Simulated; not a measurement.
Reactions of H₅NSSi₂ (`N[SiH]1[SiH2]S1`).

Program: an electronic-structure code. Geometries: PBE0-D4/def2-TZVP. ΔE: electronic, gas phase. CCSD(T)/CBS adds triple-zeta CCSD(T) − MP2 to the extrapolated MP2 energy (def2 sets, frozen cores). This one scheme is used for every species, atoms too. Functionals use def2-TZVPP. Open shells (•) are unrestricted, without spin–orbit coupling. Spin–orbit coupling would lower the free atoms: a little for S, Si. def2 core potentials past Kr. For In outer-core shells are correlated without core-valence functions, so the limit isn't a true one: a few kJ/mol of doubt a bond, and 10 to 20 or more in all where bonds break to atoms. Each species was taken in one conformer, which may not be the lowest.

```
                                                                        reaction  CCSD(T)/CBS(def2) (kJ/mol)
                              `N[SiH]1[SiH2]S1` + HCl → `Cl[SiH]1[SiH2]S1` + NH₃                         -40
                                `N[SiH]1[SiH2]S1` + H₂ → `[SiH2]1[SiH2]S1` + NH₃                          34
                                      `N[SiH]1[SiH2]S1` → 5 H• + N• + S• + 2 Si•                        2890
                         `N[SiH]1[SiH2]S1` + SiH₄ → `[SiH3][SiH]1[SiH2]S1` + NH₃                           ?
                               `N[SiH]1[SiH2]S1` + H₂O → `O[SiH]1[SiH2]S1` + NH₃                           ?
`N[SiH]1[SiH2]S1` + `[OH][In]([F])[F]` → `O[SiH]1[SiH2]S1` + `[NH2][In]([F])[F]`                         -34
                               `N[SiH]1[SiH2]S1` + CH₄ → `C[SiH]1[SiH2]S1` + NH₃                          55
                               `N[SiH]1[SiH2]S1` + H–F → `F[SiH]1[SiH2]S1` + NH₃                         -70
```

Question: Fill in the missing values. (An estimate is asked.)

Answer: The calculation gave: `N[SiH]1[SiH2]S1` + SiH₄ → `[SiH3][SiH]1[SiH2]S1` + NH₃: +41.1 kJ/mol; `N[SiH]1[SiH2]S1` + H₂O → `O[SiH]1[SiH2]S1` + NH₃: -37.7 kJ/mol.

Largest T1 diagnostic: 0.018, for `[OH][In]([F])[F]`.

Wall times of runs on species here (2 to 10 atoms): PBE0-D4/def2-TZVPP single point (16 runs), 0.05 to 7.5 s each; PBE0-D4/def2-TZVP relaxation (16 runs), 0.15 to 49 s each; CCSD(T)/def2-TZVPP single point (16 runs), 0.1 s to 9.3 min each; PBE0-D4/def2-TZVP vibrational analysis (16 runs), 0.15 s to 4 min each. They ran on 2 to 4 threads of various AMD EPYC, Arm Neoverse and Intel Xeon processors (where recorded). Some hosts were shared with other jobs. The program was a development build.
